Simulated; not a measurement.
Ds I, configuration [Rn] 5f14 6d9 7s1 (a chosen configuration; the ground configuration is not known).

All-electron calculation, scalar-relativistic Kohn-Sham, MS2 meta-GGA, spin-polarised, spherical densities, finite nucleus; open shells are filled with parallel spins first (spin-orbit coupling, left out, can overturn this in heavy ions); meta-GGA in the generalised Kohn-Sham scheme; Fermi nuclear charge, rms radius 6.05 fm (estimated from 0.836 A^(1/3) + 0.57 fm). Program: a radial shooting solver on a logarithmic mesh with Libxc functionals.

Energy parts (eV):
part                       energy
total                 -1215640.25
kinetic                1584049.35
electron-nucleus      -3217842.12
Hartree                 436010.20
exchange-correlation    -17857.67

Orbitals (lengths in bohr, moments of r in powers of bohr; r(max) is where P^2 peaks):
| orbital | occ. | eigenvalue (eV) | <r^4> | r(max) |
|---|---|---|---|---|
| 1s up | 1 | -183011.5 | 6.987e-08 | 0.005530 |
| 1s down | 1 | -183011.5 | 6.987e-08 | 0.005530 |
| 2s up | 1 | -36934.45 | 8.603e-06 | 0.03553 |
| 2s down | 1 | -36934.43 | 8.603e-06 | 0.03553 |
| 2p up | 3 | -28103.00 | 0.00001009 | 0.03264 |
| 2p down | 3 | -28102.97 | 0.00001009 | 0.03264 |
| 3s up | 1 | -9846.937 | 0.0003054 | 0.1025 |
| 3s down | 1 | -9846.927 | 0.0003054 | 0.1025 |
| 3p up | 3 | -7482.384 | 0.0004419 | 0.1105 |
| 3p down | 3 | -7482.371 | 0.0004419 | 0.1105 |
| 3d up | 5 | -5988.967 | 0.0003554 | 0.09154 |
| 3d down | 5 | -5988.942 | 0.0003554 | 0.09154 |
| 4s up | 1 | -2780.521 | 0.005722 | 0.2274 |
| 4s down | 1 | -2780.495 | 0.005722 | 0.2274 |
| 4p up | 3 | -2014.556 | 0.009105 | 0.2529 |
| 4p down | 3 | -2014.535 | 0.009105 | 0.2529 |
| 4d up | 5 | -1444.681 | 0.01111 | 0.2556 |
| 4d down | 5 | -1444.648 | 0.01111 | 0.2556 |
| 4f up | 7 | -908.4157 | 0.01027 | 0.2161 |
| 4f down | 7 | -908.3781 | 0.01027 | 0.2161 |
| 5s up | 1 | -700.8736 | 0.08471 | 0.4547 |
| 5s down | 1 | -700.8103 | 0.08471 | 0.4547 |
| 5p up | 3 | -448.8898 | 0.1523 | 0.5186 |
| 5p down | 3 | -448.8404 | 0.1523 | 0.5186 |
| 5d up | 5 | -243.6570 | 0.2665 | 0.5712 |
| 5d down | 5 | -243.5936 | 0.2663 | 0.5712 |
| 6s up | 1 | -117.7221 | 1.595 | 0.9122 |
| 6s down | 1 | -117.4515 | 1.587 | 0.9119 |
| 5f up | 7 | -55.7161 | 0.7560 | 0.6394 |
| 5f down | 7 | -55.5798 | 0.7494 | 0.6393 |
| 6p up | 3 | -52.8472 | 4.281 | 1.110 |
| 6p down | 3 | -52.3555 | 4.228 | 1.109 |
| 7s up | 1 | -8.3783 | 99.55 | 2.229 |
| 7s down | 0 | -7.3624 | 107.3 | 2.222 |
| 6d up | 5 | -6.1055 | 38.85 | 1.498 |
| 6d down | 4 | -5.2157 | 40.00 | 1.488 |

The highest occupied level is 6d down at -5.216 eV. The configuration is held as typed, so some empty levels lie below it. The electron density at the nucleus is 3.36e+07 e/bohr^3 (large components only). The spin density at the nucleus is 1214 e/bohr^3 (1s 4, 2s -1, 3s 2, 4s 4, 5s 4, 6s -30, 7s 1230). The density falls to 0.001 e/bohr^3 at r = 4.42 bohr.

Cost: the calculation behind this took 0.35 s (wall time) on one thread (processor not recorded).
